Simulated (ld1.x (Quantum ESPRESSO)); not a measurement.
Pseudopotential generation for actinium: ultrasoft, LDA (PZ), fully relativistic.

```
Element                 : Ac (Z = 89)
Generator               : ld1.x (Quantum ESPRESSO) 7.5
Type                    : ultrasoft
Functional              : LDA (PZ)
Relativity              : fully relativistic
Frozen core             : [Xe] 4f14 5d10
Valence charge          : 11
Reference configuration : 6s2 6p6 6d1 7s2 7p0
Partial waves           : 6s (bound): rcut 2.05, rcutus 2.70 bohr; 7s (bound): rcut 2.05, rcutus 2.70 bohr; 6p (bound): rcut 2.55, rcutus 2.85 bohr; 7p (bound, empty): rcut 2.55, rcutus 2.85 bohr; 6d (bound): rcut 2.45, rcutus 2.75 bohr; 6d channel at 0.4 Ry: rcut 2.45, rcutus 2.75 bohr; 5f channel at -0.15 Ry: rcut 2.05, rcutus 2.70 bohr
Local potential         : all-electron potential smoothed inside 2.40 bohr (lloc = -1)
Core correction         : a·sin(br)/r model core inside 1.40 bohr
Augmentation charge     : PSQ, inside the norm-conserving radii
```

Open shells are filled in proportion to 2j + 1 (rel_dist='average').

All-electron outer shells of the reference configuration (LDA (PZ), scalar-relativistic, ld1.x):

| shell | level (eV) | outermost node (bohr) | outermost maximum (bohr) |
| --- | --- | --- | --- |
| 5d | -80.17 | 0.45 | 0.86 |
| 6s | -40.82 | 0.83 | 1.45 |
| 6p | -20.25 | 0.95 | 1.75 |
| 7s | -4.09 | 1.90 | 3.71 |
| 6d | -2.38 | 1.17 | 2.65 |
| 7p | -1.25 | 2.40 | 5.20 |

(1) Does the generator finish with these settings?

## Answers

(1) No. ld1.x (Quantum ESPRESSO) 7.5 stopped with "chargeps: negative rho": the spherical valence density built from the smooth waves and the augmentation charge turned negative at some radius.

Timing: the calculation behind this lasted 0.21 s of wall time on one thread (processor not recorded).
